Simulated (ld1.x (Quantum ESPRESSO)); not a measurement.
Pseudopotential generation for nobelium (No): PAW, PBEsol, scalar-relativistic.

```json
{
  "Element": "nobelium",
  "Generator": "ld1.x (Quantum ESPRESSO) 7.5",
  "Type": "PAW",
  "Functional": "PBEsol",
  "Relativity": "scalar-relativistic",
  "Frozen core": "[Xe] 4f14 5d10 6s2",
  "Valence charge": "22",
  "Reference configuration": "5f14 6p6 7s2 7p0",
  "Partial waves": "7s (bound): rcut 2.85, rcutus 3.10 bohr; 7s channel at 4.1 Ry: rcut 2.85, rcutus 3.10 bohr; 6p (bound): rcut 2.05, rcutus 2.30 bohr; 7p (bound, empty): rcut 2.05, rcutus 2.30 bohr; 5f (bound): rcut 0.95, rcutus 1.15 bohr; 5f channel at -0.1 Ry: rcut 0.95, rcutus 1.15 bohr; 6d channel at 0.5 Ry: rc 2.90 bohr",
  "Local potential": "the d channel",
  "Core correction": "a·sin(br)/r model core inside 1.00 bohr",
  "Augmentation charge": "BESSEL, radius 0.80 bohr"
}
```

Problem. Does the generator finish with these settings?

Solution. Yes, a potential is produced and its reference levels are reproduced.

Problem. Estimate the cutoffs (Ry, on a coarse ladder) from which the occupation-weighted sum of valence levels, in a spherical-Bessel basis at the reference potential, stays within 10 and 1 mRy of its value at 400 Ry.

Solution. 160 Ry and 260 Ry.

Problem. Does the potential have ghost states?

Solution. Ghost state, extra bound levels that the all-electron valence spectrum of the same l lacks: s at -15.0 eV. A true bound ghost makes a file unfit for plane-wave use.

Problem. Is the overlap operator S = 1 + Σ q|β⟩⟨β| positive definite (Bessel basis up to 400 Ry)?

Solution. Yes: its lowest eigenvalue is 0.18 (p channel).

Problem. Which valence shell sets the plane-wave cutoff?

Solution. 5f: its level needs 160 Ry to come within 1 mRy, against 15 Ry for 6p.

Its largest configuration-test error is +150 meV (5f14 6p6 7s0 7p0). Test run stopped at test 3 of 7 (negative rho).

The calculation behind this needed 2.6 s on one thread (processor not recorded).
